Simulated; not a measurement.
Harmonic vibrations of CH₃ClGaI (`[CH3][Ga]([Cl])[I]`) by finite differences.

```yaml
crystal:
  periodic: [false, false, false]
  atoms:
    - {symbol: C, position_ang: [-0.321952, 0.920231, 0.348315]}
    - {symbol: Ga, position_ang: [0.354242, -0.785639, -0.306929]}
    - {symbol: Cl, position_ang: [2.454555, -1.167268, -0.495186]}
    - {symbol: I, position_ang: [-1.108486, -2.676024, -0.973721]}
    - {symbol: H, position_ang: [-1.072970, 1.305483, -0.342647]}
    - {symbol: H, position_ang: [-0.797716, 0.766600, 1.318796]}
    - {symbol: H, position_ang: [0.492326, 1.636606, 0.451361]}
basis:
  gaussian: {orbitals: def2-TZVP}
hamiltonian: {xc: pbe0, dispersion: d4}
phonons: {temperatures: {t_min: 298.15, t_max: 900, t_step: 200}}
```

```sh
$ dft run in.yaml --threads 2 --pin off --events-out ev --progress --plain --max-ram 20480MiB --backend cpu
```

Output, abridged:

```
Functional definition: PBE0
mean field -74079.90503542 eV, -2722.3862968884 hartree, gradient 6.5e-5 eV, S^2 0.000000; 0 other end points of the search recorded, 0 dependent functions left out
mean field -74079.90486949 eV, -2722.3862907909 hartree, gradient 2.6e-6 eV, S^2 0.000000; 0 other end points of the search recorded, 0 dependent functions left out
mean field -74079.90489660 eV, -2722.3862917870 hartree, gradient 2.6e-6 eV, S^2 0.000000; 0 other end points of the search recorded, 0 dependent functions left out
mean field -74079.90496403 eV, -2722.3862942649 hartree, gradient 2.6e-6 eV, S^2 0.000000; 0 other end points of the search recorded, 0 dependent functions left out
mean field -74079.90487459 eV, -2722.3862909781 hartree, gradient 2.6e-6 eV, S^2 0.000000; 0 other end points of the search recorded, 0 dependent functions left out
mean field -74079.90490719 eV, -2722.3862921763 hartree, gradient 2.6e-6 eV, S^2 0.000000; 0 other end points of the search recorded, 0 dependent functions left out
mean field -74079.90487108 eV, -2722.3862908494 hartree, gradient 2.6e-6 eV, S^2 0.000000; 0 other end points of the search recorded, 0 dependent functions left out
mean field -74079.90497268 eV, -2722.3862945830 hartree, gradient 2.6e-6 eV, S^2 0.000000; 0 other end points of the search recorded, 0 dependent functions left out
mean field -74079.90497167 eV, -2722.3862945457 hartree, gradient 2.6e-6 eV, S^2 0.000000; 0 other end points of the search recorded, 0 dependent functions left out
mean field -74079.90496775 eV, -2722.3862944017 hartree, gradient 2.6e-6 eV, S^2 0.000000; 0 other end points of the search recorded, 0 dependent functions left out
mean field -74079.90497864 eV, -2722.3862948019 hartree, gradient 2.6e-6 eV, S^2 0.000000; 0 other end points of the search recorded, 0 dependent functions left out
mean field -74079.90501216 eV, -2722.3862960337 hartree, gradient 2.6e-6 eV, S^2 0.000000; 0 other end points of the search recorded, 0 dependent functions left out
mean field -74079.90501754 eV, -2722.3862962313 hartree, gradient 2.6e-6 eV, S^2 0.000000; 0 other end points of the search recorded, 0 dependent functions left out
mean field -74079.90504762 eV, -2722.3862973369 hartree, gradient 2.6e-6 eV, S^2 0.000000; 0 other end points of the search recorded, 0 dependent functions left out
mean field -74079.90493021 eV, -2722.3862930223 hartree, gradient 2.6e-6 eV, S^2 0.000000; 0 other end points of the search recorded, 0 dependent functions left out
mean field -74079.90502798 eV, -2722.3862966151 hartree, gradient 2.6e-6 eV, S^2 0.000000; 0 other end points of the search recorded, 0 dependent functions left out
mean field -74079.90503443 eV, -2722.3862968520 hartree, gradient 2.6e-6 eV, S^2 0.000000; 0 other end points of the search recorded, 0 dependent functions left out
mean field -74079.90503132 eV, -2722.3862967378 hartree, gradient 2.6e-6 eV, S^2 0.000000; 0 other end points of the search recorded, 0 dependent functions left out
mean field -74079.90503661 eV, -2722.3862969322 hartree, gradient 2.6e-6 eV, S^2 0.000000; 0 other end points of the search recorded, 0 dependent functions left out
mean field -74079.90498073 eV, -2722.3862948788 hartree, gradient 2.6e-6 eV, S^2 0.000000; 0 other end points of the search recorded, 0 dependent functions left out
mean field -74079.90506404 eV, -2722.3862979403 hartree, gradient 2.6e-6 eV, S^2 0.000000; 0 other end points of the search recorded, 0 dependent functions left out
mean field -74079.90495857 eV, -2722.3862940644 hartree, gradient 2.6e-6 eV, S^2 0.000000; 0 other end points of the search recorded, 0 dependent functions left out
mean field -74079.90507096 eV, -2722.3862981948 hartree, gradient 2.6e-6 eV, S^2 0.000000; 0 other end points of the search recorded, 0 dependent functions left out
mean field -74079.90501236 eV, -2722.3862960410 hartree, gradient 2.6e-6 eV, S^2 0.000000; 0 other end points of the search recorded, 0 dependent functions left out
mean field -74079.90505214 eV, -2722.3862975030 hartree, gradient 2.6e-6 eV, S^2 0.000000; 0 other end points of the search recorded, 0 dependent functions left out
mean field -74079.90497663 eV, -2722.3862947280 hartree, gradient 2.6e-6 eV, S^2 0.000000; 0 other end points of the search recorded, 0 dependent functions left out
mean field -74079.90498115 eV, -2722.3862948941 hartree, gradient 2.6e-6 eV, S^2 0.000000; 0 other end points of the search recorded, 0 dependent functions left out
mean field -74079.90502031 eV, -2722.3862963332 hartree, gradient 2.6e-6 eV, S^2 0.000000; 0 other end points of the search recorded, 0 dependent functions left out
mean field -74079.90500488 eV, -2722.3862957663 hartree, gradient 2.6e-6 eV, S^2 0.000000; 0 other end points of the search recorded, 0 dependent functions left out
mean field -74079.90498758 eV, -2722.3862951306 hartree, gradient 2.6e-6 eV, S^2 0.000000; 0 other end points of the search recorded, 0 dependent functions left out
mean field -74079.90498391 eV, -2722.3862949955 hartree, gradient 2.6e-6 eV, S^2 0.000000; 0 other end points of the search recorded, 0 dependent functions left out
mean field -74079.90500373 eV, -2722.3862957239 hartree, gradient 2.6e-6 eV, S^2 0.000000; 0 other end points of the search recorded, 0 dependent functions left out
mean field -74079.90500718 eV, -2722.3862958506 hartree, gradient 2.6e-6 eV, S^2 0.000000; 0 other end points of the search recorded, 0 dependent functions left out
mean field -74079.90503055 eV, -2722.3862967096 hartree, gradient 2.6e-6 eV, S^2 0.000000; 0 other end points of the search recorded, 0 dependent functions left out
mean field -74079.90501486 eV, -2722.3862961331 hartree, gradient 2.6e-6 eV, S^2 0.000000; 0 other end points of the search recorded, 0 dependent functions left out
mean field -74079.90495341 eV, -2722.3862938749 hartree, gradient 2.6e-6 eV, S^2 0.000000; 0 other end points of the search recorded, 0 dependent functions left out
mean field -74079.90494642 eV, -2722.3862936179 hartree, gradient 2.6e-6 eV, S^2 0.000000; 0 other end points of the search recorded, 0 dependent functions left out
mean field -74079.90497043 eV, -2722.3862945002 hartree, gradient 2.6e-6 eV, S^2 0.000000; 0 other end points of the search recorded, 0 dependent functions left out
mean field -74079.90497046 eV, -2722.3862945015 hartree, gradient 2.6e-6 eV, S^2 0.000000; 0 other end points of the search recorded, 0 dependent functions left out
mean field -74079.90498821 eV, -2722.3862951537 hartree, gradient 2.6e-6 eV, S^2 0.000000; 0 other end points of the search recorded, 0 dependent functions left out
mean field -74079.90497902 eV, -2722.3862948160 hartree, gradient 2.6e-6 eV, S^2 0.000000; 0 other end points of the search recorded, 0 dependent functions left out
mean field -74079.90502350 eV, -2722.3862964506 hartree, gradient 2.6e-6 eV, S^2 0.000000; 0 other end points of the search recorded, 0 dependent functions left out
mean field -74079.90501990 eV, -2722.3862963183 hartree, gradient 2.6e-6 eV, S^2 0.000000; 0 other end points of the search recorded, 0 dependent functions left out
Total energy: -74080.07544257 eV, -2722.3925592357 hartree
Atom 0 at    -0.321952     0.920231     0.348315 Å, force    -0.000895     0.002131     0.001327 eV/Å
Atom 1 at     0.354242    -0.785639    -0.306929 Å, force    -0.000425    -0.000450    -0.000414 eV/Å
Atom 2 at     2.454555    -1.167268    -0.495186 Å, force    -0.000527     0.000463     0.000169 eV/Å
Atom 3 at    -1.108486    -2.676024    -0.973721 Å, force     0.000582     0.000205     0.000100 eV/Å
Atom 4 at    -1.072970     1.305483    -0.342647 Å, force     0.000091    -0.000792    -0.000030 eV/Å
Atom 5 at    -0.797716     0.766600     1.318796 Å, force     0.000224    -0.000207    -0.000784 eV/Å
Atom 6 at     0.492326     1.636606     0.451361 Å, force     0.000950    -0.001350    -0.000368 eV/Å
Dipole moment:    -0.257540     0.411881     0.160175 e Å
Vibrations: 8.66 98.14 127.50 129.81 243.23 413.41 593.31 723.69 763.59 1223.30 1442.21 1442.95 3064.79 3154.20 3173.99 cm⁻¹, zero-point energy 1.029242 eV
```

It took 4.1 min on 2 threads of a server CPU on a shared host, with 0.62 GiB of host memory at the peak.
